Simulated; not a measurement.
```yaml
crystal:
  periodic: [false, false, false]
  atoms:
    - {symbol: Ru, position_ang: [-0.192980, 0.022568, -0.644516]}
    - {symbol: C, position_ang: [0.490295, 0.878211, 1.356295]}
    - {symbol: C, position_ang: [1.578721, 1.874597, 1.578438]}
    - {symbol: C, position_ang: [-0.893407, 1.152161, 1.187972]}
    - {symbol: C, position_ang: [-1.601773, -0.092839, 1.088242]}
    - {symbol: C, position_ang: [-0.650989, -1.143670, 1.217345]}
    - {symbol: C, position_ang: [0.639062, -0.554793, 1.350451]}
    - {symbol: H, position_ang: [2.532410, 1.528573, 1.157042]}
    - {symbol: H, position_ang: [1.729584, 2.034635, 2.658138]}
    - {symbol: H, position_ang: [1.332600, 2.844023, 1.124634]}
    - {symbol: H, position_ang: [-1.340910, 2.144934, 1.148045]}
    - {symbol: H, position_ang: [-2.677274, -0.217330, 0.972230]}
    - {symbol: H, position_ang: [-0.869275, -2.211158, 1.204415]}
    - {symbol: H, position_ang: [1.575483, -1.097754, 1.474201]}
    - {symbol: C, position_ang: [1.364618, 0.297817, -1.633945]}
    - {symbol: O, position_ang: [2.348486, 0.475810, -2.192751]}
    - {symbol: C, position_ang: [-1.252672, 0.831773, -1.951643]}
    - {symbol: O, position_ang: [-1.925344, 1.351134, -2.718872]}
    - {symbol: Si, position_ang: [-0.465630, -1.973787, -1.810633]}
    - {symbol: Cl, position_ang: [0.852505, -3.457321, -1.163916]}
    - {symbol: Cl, position_ang: [-2.360808, -2.801994, -1.530308]}
    - {symbol: Cl, position_ang: [-0.212701, -1.885599, -3.870834]}
basis:
  gaussian: {orbitals: def2-TZVP, initial_orbitals: start.molden}
hamiltonian: {xc: pbe0, dispersion: d4}
scf: {omitted_lower_state_checks: [starts]}
output: {orbitals: {seedname: orbitals}}
```

The file start.molden holds the orbitals of an earlier run on this structure, at another level or in another basis.

```sh
$ dft run in.yaml --threads 4 --pin off --events-out ev --progress --plain --max-ram 6963MiB
```

Q: Does this run fit into the memory that it is given?

A: No. It has 540 basis functions, and the program plans for 6.99 GiB where 6.79 GiB are given.

The PBE0-D4/def2-TZVP single point behind this (22 atoms in its input) lasted 20 s of wall time on 4 threads of Arm Neoverse V2. The host was shared, and the program was a development build.
